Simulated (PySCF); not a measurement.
Stepwise substitution at one centre (C SiH3-C2H5). Isolated molecules, 0 K electronic values unless said otherwise. One relaxed conformer stands for each flexible species; it need not be the lowest. Strings in code marks are SMILES.

The numbers are results of PBE-D3(BJ)/def2-TZVP // PBE0-D3(BJ)/def2-SVP (PySCF 2.14.0), not measurements. Excitations are Tamm–Dancoff values on a coarser integration grid. The basis has no diffuse functions, so Rydberg states are missing or too high.

```json
[
 {"species": "0 of 4 SiH3 replaced by C2H5", "LUMO (eV)": "-1.16", "S1 excitation (TDA) (eV)": "6.60", "S1 oscillator strength": "[?]"},
 {"species": "1 of 4 SiH3 replaced by C2H5 (`CCC([SiH3])([SiH3])[SiH3]` (C–C–C–Si torsion 62°))", "LUMO (eV)": "[?]", "S1 excitation (TDA) (eV)": "6.51", "S1 oscillator strength": "0.024"},
 {"species": "2 of 4 SiH3 replaced by C2H5 (`CCC([SiH3])([SiH3])CC` (C–C–C–Si torsion 56°, Si–C–C–C torsion 58°))", "LUMO (eV)": "-0.31", "S1 excitation (TDA) (eV)": "6.41", "S1 oscillator strength": "0.024"},
 {"species": "3 of 4 SiH3 replaced by C2H5", "LUMO (eV)": "–", "S1 excitation (TDA) (eV)": "6.88", "S1 oscillator strength": "0.015"},
 {"species": "4 of 4 SiH3 replaced by C2H5", "LUMO (eV)": "–", "S1 excitation (TDA) (eV)": "[?]", "S1 oscillator strength": "0.002"}
]
```

Q: Complete the blanks.

A: 
- 0 of 4 SiH3 replaced by C2H5, S1 oscillator strength: 0.019
- 1 of 4 SiH3 replaced by C2H5 (`CCC([SiH3])([SiH3])[SiH3]` (C–C–C–Si torsion 62°)), LUMO (eV): -0.74
- 4 of 4 SiH3 replaced by C2H5, S1 excitation (TDA) (eV): 7.10
